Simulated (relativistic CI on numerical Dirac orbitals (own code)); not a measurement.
**Electric-dipole lines of Rg10+**

These numbers are calculated, not measured: Dirac-Coulomb-Breit CI, separate exchange-only KLI orbitals for each configuration, model QED (radiative potential, 1s self-energy scaled to tabulated hydrogen-like ionisation energies up to Z = 110 and extrapolated), unscaled Slater integrals (own radial code, finite nucleus).

Configuration list (outside the closed core [Xe] 4f14 5d10): 5f14 6s2 6p6 6d, 5f14 6s2 6p6 7s, 5f14 6s2 6p6 6f, 5f14 6s2 6p6 7p, 5f14 6s2 6p5 6d2, 5f14 6s2 6p6 6g, 5f14 6s2 6p6 7d, 5f14 6s2 6p6 8s, 5f14 6s2 6p6 5g, 5f13 6s2 6p6 6d2, 5f14 6s2 6p6 8p, 5f14 6s 6p6 6d2. Double excitations out of closed p, d and f shells are left out; levels of such configurations are missing from the list, as are those of other unlisted configurations, and high levels can miss mixing partners.

| λ vac (nm) | Lower | Upper | A (s⁻¹) | log gf | S velocity/length |
| --- | --- | --- | --- | --- | --- |
| 12.154 | 5f14 6s2 6p6 6d 2D_3/2 [1] | 5f14 6s2 6p5 6d2 2D°_3/2 [134] | 1.14e+12 | 1.00 | 0.68 |
| 12.271 | 5f14 6s2 6p6 6d 2D_5/2 [2] | 5f14 6s2 6p5 6d2 2P°_3/2 [141] | 6.73e+11 | 0.78 | 0.68 |
| 12.278 | 5f14 6s2 6p6 6d 2D_5/2 [2] | 5f14 6s2 6p5 6d2 2F°_7/2 [140] | 6.50e+11 | 1.07 | 0.69 |
| 12.342 | 5f14 6s2 6p6 6d 2D_3/2 [1] | 5f14 6s2 6p5 6d2 2P°_1/2 [132] | 5.97e+11 | 0.44 | 0.66 |
| 12.358 | 5f14 6s2 6p6 6d 2D_5/2 [2] | 5f14 6s2 6p5 6d2 2D°_5/2 [138] | 8.92e+11 | 1.09 | 0.66 |
| 12.365 | 5f14 6s2 6p6 6d 2D_5/2 [2] | 5f14 6s2 6p5 6d2 2D°_3/2 [137] | 9.62e+10 | -0.05 | 0.69 |
| 12.569 | 5f14 6s2 6p6 6d 2D_5/2 [2] | 5f14 6s2 6p5 6d2 4D°_7/2 [135] | 1.34e+11 | 0.40 | 0.68 |
| 13.015 | 5f14 6s2 6p6 6d 2D_3/2 [1] | 5f14 6s2 6p5 6d2 4G°_5/2 [125] | 2.65e+11 | 0.61 | 0.67 |
| 13.354 | 5f14 6s2 6p5 6d2 4D°_5/2 [10] | 5f14 6s 6p6 6d2 4P_3/2 [148] | 1.25e+11 | 0.13 | 0.80 |
| 13.584 | 5f14 6s2 6p5 6d2 4D°_7/2 [12] | 5f14 6s 6p6 6d2 4F_5/2 [147] | 1.51e+11 | 0.40 | 0.83 |
| 13.651 | 5f14 6s2 6p5 6d2 4G°_11/2 [17] | 5f14 6s 6p6 6d2 4F_9/2 [149] | 2.70e+11 | 0.88 | 0.84 |
| 13.663 | 5f14 6s2 6p5 6d2 4D°_1/2 [6] | 5f14 6s 6p6 6d2 4F_3/2 [143] | 1.08e+11 | 0.08 | 0.84 |
| 13.673 | 5f14 6s2 6p5 6d2 4D°_3/2 [7] | 5f14 6s 6p6 6d2 4F_3/2 [143] | 1.51e+11 | 0.23 | 0.84 |
| 13.684 | 5f14 6s2 6p5 6d2 4F°_5/2 [8] | 5f14 6s 6p6 6d2 4F_5/2 [144] | 1.17e+11 | 0.29 | 0.85 |
| 13.753 | 5f14 6s2 6p5 6d2 4G°_9/2 [13] | 5f14 6s 6p6 6d2 4F_7/2 [146] | 2.62e+11 | 0.77 | 0.85 |
| 13.794 | 5f14 6s2 6p5 6d2 4P°_3/2 [11] | 5f14 6s 6p6 6d2 4P_1/2 [145] | 3.66e+11 | 0.32 | 0.85 |
| 13.808 | 5f14 6s2 6p5 6d2 4G°_7/2 [9] | 5f14 6s 6p6 6d2 4F_5/2 [144] | 2.73e+11 | 0.67 | 0.85 |
| 13.855 | 5f14 6s2 6p5 6d2 4F°_5/2 [8] | 5f14 6s 6p6 6d2 4F_3/2 [143] | 1.37e+11 | 0.20 | 0.85 |
| 14.058 | 5f14 6s2 6p5 6d2 2G°_9/2 [24] | 5f14 6s 6p6 6d2 4F_9/2 [149] | 1.18e+11 | 0.54 | 0.89 |
| 15.365 | 5f14 6s2 6p6 6d 2D_3/2 [1] | 5f13 6s2 6p6 6d2 2F°_5/2 [92] | 1.66e+11 | 0.55 | 0.64 |
| 15.467 | 5f14 6s2 6p6 6d 2D_5/2 [2] | 5f13 6s2 6p6 6d2 2D°_5/2 [114] | 9.25e+10 | 0.30 | 0.57 |
| 15.543 | 5f14 6s2 6p6 6d 2D_3/2 [1] | 5f13 6s2 6p6 6d2 2F°_5/2 [86] | 1.47e+11 | 0.50 | 0.63 |
| 15.583 | 5f14 6s2 6p6 6d 2D_5/2 [2] | 5f13 6s2 6p6 6d2 2D°_5/2 [111] | 1.32e+11 | 0.46 | 0.59 |
| 15.636 | 5f14 6s2 6p6 6d 2D_5/2 [2] | 5f13 6s2 6p6 6d2 2F°_7/2 [110] | 1.95e+11 | 0.76 | 0.64 |
| 15.653 | 5f14 6s2 6p6 6d 2D_5/2 [2] | 5f14 6s2 6p6 8p 2P°_3/2 [109] | 6.90e+10 | 0.01 | 0.66 |
| 15.739 | 5f14 6s2 6p6 6d 2D_3/2 [1] | 5f13 6s2 6p6 6d2 2F°_5/2 [76] | 8.37e+10 | 0.27 | 0.63 |
| 15.792 | 5f14 6s2 6p6 6d 2D_3/2 [1] | 5f13 6s2 6p6 6d2 2D°_3/2 [75] | 1.44e+11 | 0.33 | 0.60 |
| 15.815 | 5f14 6s2 6p6 6d 2D_3/2 [1] | 5f13 6s2 6p6 6d2 4P°_1/2 [74] | 9.46e+10 | -0.15 | 0.60 |
| 19.873 | 5f14 6s2 6p6 6d 2D_3/2 [1] | 5f14 6s2 6p5 6d2 2P°_1/2 [32] | 2.63e+11 | 0.49 | 0.55 |
| 19.987 | 5f14 6s2 6p6 6d 2D_3/2 [1] | 5f14 6s2 6p5 6d2 2F°_5/2 [31] | 3.03e+11 | 1.04 | 0.62 |
| 20.277 | 5f14 6s2 6p6 6d 2D_5/2 [2] | 5f14 6s2 6p5 6d2 2P°_3/2 [37] | 2.10e+11 | 0.71 | 0.59 |
| 20.314 | 5f14 6s2 6p6 6d 2D_5/2 [2] | 5f14 6s2 6p5 6d2 2D°_5/2 [36] | 2.15e+11 | 0.90 | 0.58 |
| 20.889 | 5f14 6s2 6p6 6d 2D_3/2 [1] | 5f14 6s2 6p5 6d2 2D°_3/2 [30] | 1.55e+11 | 0.61 | 0.59 |
| 21.071 | 5f14 6s2 6p6 6d 2D_5/2 [2] | 5f14 6s2 6p5 6d2 2F°_7/2 [34] | 1.64e+11 | 0.94 | 0.61 |
| 22.845 | 5f14 6s2 6p6 6d 2D_5/2 [2] | 5f14 6s2 6p5 6d2 2F°_7/2 [28] | 2.31e+10 | 0.16 | 0.66 |
| 25.141 | 5f14 6s2 6p6 6d 2D_5/2 [2] | 5f14 6s2 6p6 6f 2F°_7/2 [20] | 1.38e+10 | 0.02 | 0.74 |
| 25.656 | 5f14 6s2 6p6 6d 2D_5/2 [2] | 5f14 6s2 6p5 6d2 2G°_7/2 [18] | 1.06e+10 | -0.08 | 0.74 |
| 29.766 | 5f14 6s2 6p6 6d 2D_5/2 [2] | 5f14 6s2 6p6 7p 2P°_3/2 [5] | 2.67e+10 | 0.15 | 0.80 |
| 37.504 | 5f14 6s2 6p6 6d 2D_3/2 [1] | 5f14 6s2 6p6 7p 2P°_1/2 [4] | 2.02e+10 | -0.07 | 0.61 |
| 38.506 | 5f14 6s2 6p6 7p 2P°_1/2 [4] | 5f14 6s2 6p6 7d 2D_3/2 [35] | 3.39e+10 | 0.48 | 0.93 |
| 46.042 | 5f14 6s2 6p6 7s 2S_1/2 [3] | 5f14 6s2 6p6 7p 2P°_3/2 [5] | 2.08e+10 | 0.42 | 0.96 |
| 50.331 | 5f14 6s2 6p6 7p 2P°_3/2 [5] | 5f14 6s2 6p6 8s 2S_1/2 [44] | 2.22e+10 | 0.23 | 0.97 |
| 53.134 | 5f14 6s2 6p6 6f 2F°_5/2 [14] | 5f14 6s2 6p6 5g 2G_7/2 [60] | 8.20e+09 | 0.44 | 0.73 |
| 58.612 | 5f14 6s2 6p6 6f 2F°_7/2 [20] | 5f14 6s2 6p6 5g 2G_9/2 [57] | 5.58e+09 | 0.46 | 0.85 |
| 59.237 | 5f14 6s2 6p6 7p 2P°_3/2 [5] | 5f14 6s2 6p6 7d 2D_5/2 [38] | 1.79e+10 | 0.75 | 0.94 |

Terms are leading LS components. Brackets give the number of a level in order of energy, since labels repeat. The list gives strong lines, with weight on those to low levels, among the lowest 152 of 158 levels, so that lines to higher ones, which can be the strongest, are missing. Levels whose partners in the same complex of configurations lie outside the list can be far off, and so can their lines. Rates are taken at the computed energies, electric ones in the length gauge. A velocity-to-length ratio far from 1 marks an uncertain rate.

At this charge transitions that keep the count of f electrons are usually good to a few per cent. Terms inside the open d or f shell come out 10 to 20 % too wide with unscaled integrals. Levels and lines within the n = 5 or 6 shells can be off by up to 10 % or somewhat more, and those that change n by about 2 %, since core polarisation is missing. Levels that differ in their count of f electrons can be misplaced by several ten thousand cm⁻¹, since the correlation energy of f electrons is missing or only estimated; rates across such gaps can be off by orders of magnitude.

LS names give the leading component of a level, which can be under half, so a name can repeat, a term be missing and a line seem to break the LS rules.

Cost: the run behind this took 1.6 s of wall time on one thread of Arm Neoverse V2. The host was shared, so the time is rough.
